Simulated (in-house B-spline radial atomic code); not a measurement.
Whole-atom quantities along the 34-electron series, configuration [Ar] 3d10 4s2 4p4. Computed with a B-spline radial code for spherical atoms: non-relativistic Hartree-Fock, average of the configuration, point nuclei.

This level leaves out relativity, spin-orbit splitting included, which matters for heavy ions.

| ion | Z | E/Z² (Eh) | Σ<r²> (bohr²) | n(0)/Z³ (bohr⁻³) | Lamb diamagnetic shielding (ppm) | repulsion over attraction |
| --- | --- | --- | --- | --- | --- | --- |
| Dy32+ | 66 | -2.546 | 2.796 | 0.71391 | 6634.82 | 0.1009 |
| Ho33+ | 67 | -2.5545 | 2.6826 | 0.71438 | 6748.06 | 0.099581 |
| Er34+ | 68 | -2.5628 | 2.5761 | 0.71483 | 6861.29 | 0.098295 |
| Tm35+ | 69 | -2.571 | 2.4758 | 0.71527 | 6974.52 | 0.09704 |
| Yb36+ | 70 | -2.5789 | 2.3814 | 0.71571 | 7087.75 | 0.095815 |
| Lu37+ | 71 | -2.5866 | 2.2924 | 0.71613 | 7200.97 | 0.094618 |
| Hf38+ | 72 | -2.5941 | 2.2083 | 0.71654 | 7314.19 | 0.09345 |
| Ta39+ | 73 | -2.6014 | 2.1289 | 0.71694 | 7427.4 | 0.09231 |
| W40+ | 74 | -2.6086 | 2.0537 | 0.71734 | 7540.62 | 0.091195 |
| Re41+ | 75 | -2.6156 | 1.9825 | 0.71772 | 7653.83 | 0.090106 |
| Os42+ | 76 | -2.6224 | 1.9149 | 0.71809 | 7767.03 | 0.089042 |
| Ir43+ | 77 | -2.6291 | 1.8508 | 0.71846 | 7880.24 | 0.088002 |
| Pt44+ | 78 | -2.6356 | 1.7899 | 0.71882 | 7993.44 | 0.086985 |
| Au45+ | 79 | -2.642 | 1.732 | 0.71917 | 8106.64 | 0.085991 |
| Hg46+ | 80 | -2.6482 | 1.6769 | 0.71951 | 8219.84 | 0.085018 |
| Tl47+ | 81 | -2.6543 | 1.6244 | 0.71984 | 8333.04 | 0.084066 |
| Pb48+ | 82 | -2.6602 | 1.5744 | 0.72017 | 8446.24 | 0.083135 |
| Bi49+ | 83 | -2.666 | 1.5266 | 0.72049 | 8559.43 | 0.082223 |
| Po50+ | 84 | -2.6717 | 1.481 | 0.7208 | 8672.62 | 0.081331 |
| At51+ | 85 | -2.6773 | 1.4375 | 0.72111 | 8785.82 | 0.080457 |

(1) With what power of Z does the column «Σ<r²> (bohr²)» change over this range?

Results:

(1) A fit of the logarithm of its size against log Z from Z = 66 to 85 has slope -2.63. Unscreened non-relativistic hydrogenic orbitals would give -2.

Time and hardware: 20 timed runs behind this took 0.04 to 0.11 s of wall time each (median 0.07 s), on one thread (processor not recorded).
